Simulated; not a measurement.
# Which method gave which barrier?

Saddle point of C3H10Si, closed shell (C₃H₁₀Si (CCC[SiH3]) → C₃H₆ (C=CC) + SiH₄; bonds formed: Si1–H5; bonds broken: Si1–C2, C3–H5), PBE0-D4/def2-TZVP structure:

Si1  (0.907, 0.977, 0.958)
C2  (-0.004, -0.939, 0.817)
C3  (-0.795, -0.250, -0.118)
C4  (-0.573, -0.435, -1.579)
H5  (-0.226, 1.350, -0.090)
H6  (-0.118, 1.209, 2.036)
H7  (1.711, 0.488, -0.227)
H8  (2.029, 1.763, 1.610)
H9  (-0.415, -1.168, 1.791)
H10  (0.737, -1.636, 0.442)
H11  (-1.753, 0.139, 0.212)
H12  (0.497, -0.337, -1.796)
H13  (-1.127, 0.286, -2.180)
H14  (-0.870, -1.446, -1.876)
(Å)

Computed with an electronic-structure code (basis: def2-TZVPP, with def2-QZVPP for the basis limit); correlated methods freeze the cores. Extrapolation: Hartree–Fock as exp(−7.88 √X), correlation as X^−2.97. Four methods, as single points on the PBE0-D4 structures, gave these electronic barriers from the start structure: 68.60, 72.53, 83.80, 94.98 kcal/mol.

(1) The methods were, in alphabetical order, BHLYP-D4, HF, PBE-D4, r2SCAN-D4. Which gave which? (A judgement: the text doesn't fix the answer.)

T1 diagnostic: at most 0.018.

## Answers

(1) By the calculation: PBE-D4 68.60; r2SCAN-D4 72.53; BHLYP-D4 83.80; HF 94.98 kcal/mol. For comparison, CCSD(T) at an estimated basis limit (MP2 extrapolated from triple and quadruple zeta, plus CCSD(T) − MP2 in triple zeta) gives 78.75 kcal/mol.

For scale, one of the runs: CCSD(T)/def2-TZVPP, 275 basis functions, launched by `dft run in.yaml --threads 4 --pin off --events-out ev --progress --plain --max-ram 9574MiB`. Hardware: 4 CPU threads of an Intel Xeon Platinum 8259CL, shared host. Wall time 100 s; peak host memory 7.5 GiB.
